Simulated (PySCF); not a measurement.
CH4N2S, charge -1, doublet, geometry from GFN2-xTB (a state made from the parent by changing its charge; the spin is typed, not shown lowest) (in this run its highest filled SCF level lies above zero, so its values depend strongly on the basis, on diffuse functions most of all); WB97X/6-31G, TDA (PySCF).

A correct input:

PySCF was given this input:
```python
from pyscf import gto, scf, dft, tdscf

mol = gto.Mole()
mol.atom = '''
    N     0.83005679   -1.28928905   -0.48634124
    C    -0.00101254   -0.34160305    0.23613082
    N    -1.33446412   -0.85908945    0.39117506
    S     0.27876071    1.33197789   -0.02479900
    H     0.98597325   -2.11183721    0.09793731
    H     1.72488337   -0.83734001   -0.65023806
    H    -1.71454483   -1.18532165   -0.50604190
    H    -1.91955651   -0.08887965    0.70450496
'''
mol.basis = '6-31g'
mol.charge = -1
mol.spin = 1
mol.verbose = 4
mol.build()

mf = dft.UKS(mol)
mf.xc = 'wb97x'
mf.kernel()
td = mf.TDA()
td.nstates = 5
td.kernel()
td.analyze()
```

It converges to -548.04118 Eh.

Edit:
```diff
 '''
-mol.basis = '6-31g'
+mol.basis = 'sto-3g'
 mol.charge = -1
```

### Question
What does the program do after this edit?

### Answer
A minimal basis was used for excited states. The run ends without an error and gives excitation energies of 3.41, 4.89, 7.15, 7.64, 8.05 eV, where the correct input gives 4.00, 4.39, 4.80, 4.90, 5.28 eV.

Edit:
```diff
 mf.kernel()
-td = mf.TDA()
+td = mf.TDDFT_TDA()
 td.nstates = 5
```

### Question
What does the program do after this edit?

### Answer
The class name is misspelt. The run stops with an error: `AttributeError: 'UKS' object has no attribute 'TDDFT_TDA'`.

Edit:
```diff
 mf.xc = 'wb97x'
+mf.max_cycle = 2
 mf.kernel()
```

### Question
What does the program do after this edit?

### Answer
The response ran on an unconverged SCF. The run doesn't converge: `WARN: Ground state SCF is not converged`.
